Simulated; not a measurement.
Isolated molecules relaxed with PBE0-D4/def2-TZVP; ΔE leaves out vibrations. CBS: MP2 limit from def2 TZ/QZ plus the TZ coupled-cluster correction, frozen cores. DFT in def2-TZVPP. B3LYP here is the variant with VWN-RPA as its local correlation; programs differ in this. HSE06 is defined as in plane-wave codes. Elements past krypton have def2 core potentials. For Zr outer-core shells are correlated without core-valence functions, which leaves a few kJ/mol of doubt a bond. One conformer a species, not always the lowest. Close contacts that the SMILES don't draw, and that count in the energies: H···Zr 2.73 Å in `CC[N](C)[Zr]([OH])([Cl])[Cl]`; H···Zr 2.66 Å in `CC[N](C)[Zr]([Cl])([Cl])[N](C)CC`.

Reaction (redistribution): 2 `CC[N](C)[Zr]([OH])([Cl])[Cl]` → `[OH][Zr]([OH])([Cl])[Cl]` + `CC[N](C)[Zr]([Cl])([Cl])[N](C)CC`

`CC[N](C)[Zr]([OH])([Cl])[Cl]`:

Z-matrix (Å, degrees):
```
Zr
Cl 1 2.374
C 1 2.878 2 92.2
O 1 1.903 2 112.5 3 -140.1
Cl 1 2.374 2 110.1 3 93.4
N 1 1.989 2 107.5 3 -23.4
C 1 3.144 2 116.5 3 -42.9
H 3 1.099 1 71.2 2 52.2
H 3 1.095 1 123.8 2 149.9
H 3 1.097 1 125.9 2 -45.2
H 4 0.954 1 161.5 2 -64.6
C 7 1.521 1 121.5 2 149.7
H 7 1.100 1 122.8 2 -0.0
H 7 1.094 1 80.2 2 -103.6
H 12 1.092 7 110.1 1 147.3
H 12 1.092 7 111.9 1 -93.2
H 12 1.092 7 110.7 1 27.5
```

`[OH][Zr]([OH])([Cl])[Cl]`:

Z-matrix (Å, degrees):
```
Zr
O 1 1.894
Cl 1 2.358 2 108.9
O 1 1.894 2 110.7 3 119.8
Cl 1 2.358 2 109.0 3 -120.4
H 2 0.953 1 171.6 3 -120.0
H 4 0.953 1 171.7 2 -0.0
```

`CC[N](C)[Zr]([Cl])([Cl])[N](C)CC`:

Z-matrix (Å, degrees):
```
Zr
C 1 2.948
Cl 1 2.387 2 87.9
N 1 1.998 2 104.2 3 106.8
N 1 2.012 2 26.3 3 -162.1
C 1 2.860 2 128.2 3 89.7
Cl 1 2.383 2 136.4 3 -118.6
C 1 3.164 2 46.2 3 -163.8
C 1 3.172 2 87.8 3 116.5
H 1 2.658 2 146.6 3 69.7
H 2 1.098 1 125.6 3 82.8
H 2 1.098 1 124.1 3 -117.1
H 2 1.095 1 73.4 3 -16.8
C 6 1.519 1 123.6 2 -52.5
H 6 1.100 1 125.1 2 115.8
C 8 1.514 1 84.9 2 -177.4
H 8 1.101 1 121.5 2 -67.7
H 8 1.100 1 122.4 2 72.5
H 9 1.091 1 83.1 2 32.5
H 9 1.097 1 122.1 2 -74.0
H 9 1.099 1 123.1 2 139.7
H 14 1.092 6 111.6 1 108.8
H 14 1.092 6 110.4 1 -12.0
H 14 1.092 6 110.3 1 -131.7
H 16 1.091 8 110.2 1 177.0
H 16 1.095 8 111.3 1 57.9
H 16 1.092 8 111.7 1 -63.0
```

```csv
level,ΔE (kcal/mol),difference from CCSD(T)/CBS
revPBE-D4,1.4,0.0
BLYP-D4,1.7,0.3
PBE0-D4,1.5,0.1
r2SCANh-D4,1.7,0.3
BHLYP-D4,1.7,0.3
ωB97X-V,1.7,0.3
ωB97M-V,1.4,0.0
revPBE,4.0,2.6
B3LYP,3.7,2.3
HSE06,2.8,1.4
BHLYP,3.4,2.0
CAM-B3LYP,3.2,1.8
MP2/def2-SVP,0.6,-0.8
CCSD/def2-TZVPP,1.7,0.3
SCS-MP2/def2-QZVPP,1.9,0.5
MP2/CBS(def2),1.3,-0.1
CCSD(T)/CBS,1.4,0
```

Largest T1 diagnostic among the species: 0.016.

Leaving LDA and LC-ωPBE aside and taking each functional with its dispersion term where it has one, the values, not all of them listed here, spread over 1.5 kcal/mol, from B97M-V to B2PLYP. LDA lies −2.4 kcal/mol from PBE without D4. At CCSD(T), def2-SVP lies −0.9 kcal/mol from the extrapolated value and def2-TZVPP −0.2 kcal/mol. In def2-TZVPP, CCSD(T) changes the Hartree–Fock value by −3.0 kcal/mol (the triples alone add −0.5 kcal/mol) and MP2 changes it by −3.1 kcal/mol.

CCSD(T)/CBS has its own doubt, a few kJ/mol and more with outer-core shells, so smaller differences from it don't rank the levels.

Wall times of runs on species here (7 to 27 atoms): BLYP-D4/def2-TZVPP single point (3 runs), 2.3 to 2.7 s each on 4 to 11 threads, plus one NVIDIA H100 GPU for 2 of the runs; LC-wPBE/def2-TZVPP single point (3 runs), 2.6 to 4.3 s each on 4 to 11 threads, plus one NVIDIA H100 GPU for 2 of the runs; r2SCANh-D4/def2-TZVPP single point (3 runs), 2.8 to 6.5 s each on 4 to 11 threads, plus one NVIDIA H100 GPU for 2 of the runs; CCSD(T)/def2-SVP single point (3 runs), 5.5 to 7.5 s each on 4 to 11 threads, plus one NVIDIA H100 GPU for 2 of the runs; wB97X-V/def2-TZVPP single point (3 runs), 3.4 to 9.5 s each on 4 to 11 threads, plus one NVIDIA H100 GPU for 2 of the runs; PBE0-D4/def2-TZVP vibrational analysis, 99 s on 4 threads. They ran on AMD EPYC 7R13 or Arm Neoverse V2. The hosts and some GPUs were shared with other jobs. The program was a development build.
